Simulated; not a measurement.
Am, 95 electrons, occupied as [Rn] 5f7 7s2 (the NIST ground configuration). Method: scalar-relativistic Kohn-Sham, PBE, spin-polarised, spherical densities, finite nucleus; open shells are filled with parallel spins first (spin-orbit coupling, left out, can overturn this in heavy ions); Fermi nuclear charge, rms radius 5.9048 fm; computed with a radial shooting solver on a logarithmic mesh with Libxc functionals.

Radial electron density D(r) = 4 pi r^2 rho(r):

| r (bohr) | D(r) (e/bohr) | spin D(r) |
|---|---|---|
| 0.001934 | 56.63 | 0.0000216 |
| 0.002663 | 78.00 | 0.0000267 |
| 0.003668 | 101.9 | 0.0000278 |
| 0.005091 | 124.3 | 0.0000163 |
| 0.007011 | 137.3 | -0.0000225 |
| 0.009656 | 136.4 | -0.000114 |
| 0.0134 | 125.2 | -0.000307 |
| 0.01846 | 123.1 | -0.000685 |
| 0.02562 | 149.1 | -0.00153 |
| 0.03529 | 183.8 | -0.00325 |
| 0.0486 | 179.8 | -0.00387 |
| 0.06746 | 150.2 | 0.0188 |
| 0.0929 | 168.5 | 0.155 |
| 0.1279 | 175.6 | 0.580 |
| 0.1776 | 120.1 | 1.28 |
| 0.2446 | 127.1 | 1.42 |
| 0.3395 | 113.2 | 0.378 |
| 0.4676 | 54.62 | 0.245 |
| 0.6439 | 43.03 | 3.15 |
| 0.8939 | 28.94 | 6.03 |
| 1.231 | 15.83 | 5.22 |
| 1.709 | 8.571 | 2.54 |
| 2.353 | 3.178 | 0.805 |
| 3.241 | 1.122 | 0.199 |
| 4.499 | 0.5241 | 0.0197 |
| 6.195 | 0.1614 | -0.0114 |
| 8.532 | 0.02172 | -0.00390 |
| 11.84 | 0.0008700 | -0.000269 |

D(r) has 4 maxima, at r = 0.00803, 0.0404, 0.113, 0.278 bohr, and minima at 0.0164, 0.0713, 0.199 bohr, inside which lie 1.83, 10.80, 30.13 electrons.

Time and hardware: the calculation behind this needed 2 s (wall time) on one thread (processor not recorded).
